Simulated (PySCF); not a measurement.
Continuum solvent and chemical shifts

Numbering as in the mapped SMILES `[CH3:1][S:2][c:3]1[cH:4][cH:5][n+:6]([GaH3-:7])[cH:8][cH:9]1`; H(Xn) means a hydrogen on atom n.

GIAO PBE0/pcSseg-1 in PySCF 2.14 on one PBE0-D3(BJ)/def2-SVP conformer, non-relativistic, equivalent nuclei averaged. Solvents enter as an IEF-PCM continuum (chloroform with ε = 4.7, tetrahydrofuran with ε = 7.4) around the gas-phase geometry. Shifts are referred to TMS, CS2, GaH4- computed in the same medium.

Gas phase, δ in ppm: C3 161.1, C5/C8 155.2, C4/C9 138.6, C1 27.9, S2 6.4, Ga7 224.1, H(C5)/H(C8) 8.84, H(C4)/H(C9) 7.76, H(Ga7) 4.71, H(C1) 2.29. Dipole moment 6.42 D.

Problem. How does each δ change in the continuum?

Solution. 
```tsv
atoms	environment	Δδ, chloroform	Δδ, tetrahydrofuran
C3	aromatic carbon bearing sulfur	+2.1	+2.4
C5/C8	aromatic CH next to a ring nitrogen	+0.4	+0.5
C4/C9	aromatic CH	+2.1	+2.4
C1	methyl carbon bonded to S	+0.5	+0.5
S2	sulfide sulfur	-3.4	-3.9
Ga7	Ga bonded to N, 3 H	-30.3	-33.7
H(C5)/H(C8)	hydrogen on an aromatic CH next to a ring nitrogen	-0.05	-0.06
H(C4)/H(C9)	hydrogen on an aromatic CH	+0.26	+0.30
H(Ga7)	hydrogen on a Ga bonded to N	-0.31	-0.35
H(C1)	hydrogen on a methyl carbon bonded to S	+0.13	+0.15
```

Changes are relative to the gas phase. The dipole moment becomes 7.37 D in chloroform, 7.49 D in tetrahydrofuran.

Problem. Which of the listed nuclei move most (in ppm), and what does the model miss? (N and O are left out, as their reference compounds move with the solvent too.)

Solution. Ga7 (Ga bonded to N, 3 H, -33.7 ppm) in tetrahydrofuran. A continuum only polarises the solute; specific hydrogen bonds, the anisotropy of aromatic solvents and changes of geometry or conformer are outside it.

Time and hardware: 3 timed runs behind this (PBE0/pcSseg-1 NMR shielding; inputs of 19 atoms) needed 59 to 68 s of wall time each, on one thread of Arm Neoverse V1. The hosts were shared with other jobs, which can slow a run.
